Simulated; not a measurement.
Two structures, one formula

The two ends of one reaction step of CH$_{5}$GaOS, closed shell (PBE0-D4/def2-TZVP).

A:

```
9
angstrom
Ga -0.4640 -0.0605 1.2040
O 0.2466 0.3754 -0.3693
C 0.3771 -0.5333 -1.4322
S -0.5020 1.6137 2.6114
H 0.0707 2.4380 1.7164
H -0.9865 -1.4980 1.4828
H 1.4320 -0.6324 -1.7109
H -0.1712 -0.1661 -2.3067
H -0.0028 -1.5368 -1.1954
```

B:

```
9
angstrom
Ga -0.8604 -0.0711 1.7102
O 0.5963 0.0845 0.1425
C 0.4363 -0.2695 -1.2309
S -0.8396 1.9091 2.2188
H 0.6592 1.0505 0.2591
H -1.1886 -1.5764 1.6277
H 1.3462 -0.0333 -1.7847
H -0.4153 0.2503 -1.6766
H 0.2657 -1.3440 -1.2659
```

Computed with an electronic-structure code (basis: def2-TZVPP); correlated methods freeze the cores. Filled d shells of the heavier atoms are correlated. The def2 sets are not built for correlating such inner shells, so the correlated values are less sure here. B3LYP uses VWN-RPA correlation.

(1) Which structure is lower at CCSD(T), and by how much? (Judge from chemistry; the value comes from the calculation.)

No T1 diagnostic of these runs exceeds 0.016.

Answers

(1) Computed: A, by 67.7 kJ/mol (electronic energy, against the other). By their contacts, A is CH₅GaOS ([CH3][O][GaH][SH]) and B is CH₅GaOS ([CH3][OH][GaH][S]).

All methods give the same order:

```tsv
method	E(B) − E(A) (kJ/mol)
SPW92	55.5
PBE-D4	56.6
BLYP-D4	57.5
r2SCAN-D4	63.5
B97M-V	62.9
PBE0-D4	62.3
B3LYP-D4	62.2
r2SCAN0-D4	65.7
BHLYP-D4	69.1
CAM-B3LYP-D4	70.0
wB97X-V	74.4
wB97M-V	64.9
B2PLYP	64.5
PBE-QIDH	68.0
RPA on PBE	69.0
HF	78.0
MP2	66.6
CCSD	72.0
CCSD(T)	67.7
```

Labels in which every atom is bracketed show which atoms are joined, not bond orders.

For scale, one of the runs: CCSD(T)/def2-TZVPP, 222 basis functions, launched by `dft run in.yaml --threads 4 --pin off --events-out ev --progress --plain --max-ram 9574MiB`. Hardware: 4 CPU threads of an Intel Xeon, shared host. Wall time 2.3 min; peak host memory 3.4 GiB.
